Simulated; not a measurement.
Question: The mean radii <r> (bohr) of the occupied orbitals of an atom or ion are listed with their occupations. All-electron calculation, Dirac Kohn-Sham, PBE, spin-unpolarised, spherical densities, point nucleus. Program: a radial shooting solver on a logarithmic mesh with Libxc functionals.

orbital  occ.      <r>
1s1/2       2  0.01528
2s1/2       2  0.06355
2p1/2       2  0.05196
2p3/2       4  0.06126
3s1/2       2   0.1652
3p1/2       2   0.1559
3p3/2       4   0.1728
3d3/2       4   0.1498
3d5/2       6   0.1549
4s1/2       2   0.3630
4p1/2       2   0.3632
4p3/2       4   0.3983
4d3/2       4   0.4000
4d5/2       6   0.4110
4f5/2       6   0.4149
4f7/2       8   0.4208
5s1/2       2   0.7892
5p1/2       2   0.8348
5p3/2       4   0.9203
5d3/2       4    1.099
5d5/2       6    1.136
6s1/2       2    1.893
6p1/2       2    2.192
6p3/2       1    2.444

Name the element and its charge. Open shells, if any, fill j = l - 1/2 first.

Answer: Z = 85, astatine, charge +2: At2+ in [Hg] 6p3. The 1s radius gives Z: for a bare nucleus <r> = (2 gamma + 1)/(2Z) with gamma = sqrt(1 - (Z/c)^2), 0.01511 bohr for Z = 85, and screening makes it slightly larger (0.01528 here). The occupations add up to 83, and the charge is Z minus that.

The run behind this took 0.16 s (wall time) on one thread (processor not recorded).
